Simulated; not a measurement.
The numbers below are computed, except where a source is named.
Au+, configuration [Xe] 4f14 5d(3/2: 4, 5/2: 5) 6p(1/2: 1, 3/2: 0) (not the ground configuration). Level of theory: Dirac Kohn-Sham, BLYP, spin-unpolarised, spherical densities, finite nucleus; Fermi nuclear charge, rms radius 5.4371 fm (a radial shooting solver on a logarithmic mesh with Libxc functionals).

Normalised radial functions P(r) = r R(r) (large component), r in bohr:

r          4f5/2
0.001615  0.0000
0.002206  0.0000
0.003014  0.0000
0.004117  0.0000
0.005625  0.0000
0.007684  0.0001
0.0105    0.0002
0.01434   0.0006
0.01959   0.0017
0.02677   0.0049
0.03657   0.0138
0.04996   0.0371
0.06825   0.0927
0.09324   0.2121
0.1274    0.4336
0.174     0.7705
0.2377    1.1563
0.3248    1.4249
0.4437    1.4070
0.6062    1.0973
0.8281    0.6641
1.131     0.3009
1.546     0.0969
2.112     0.0206
2.885     0.0026
3.941     0.0002
5.384     0.0000
7.355     0.0000
10.05     0.0000

4f5/2: eigenvalue -95.948 eV, 0 radial nodes, <r> = 0.495 bohr, 90 % of the charge inside 0.796 bohr.

Timing: the run behind this needed 0.16 s on one thread (processor not recorded).
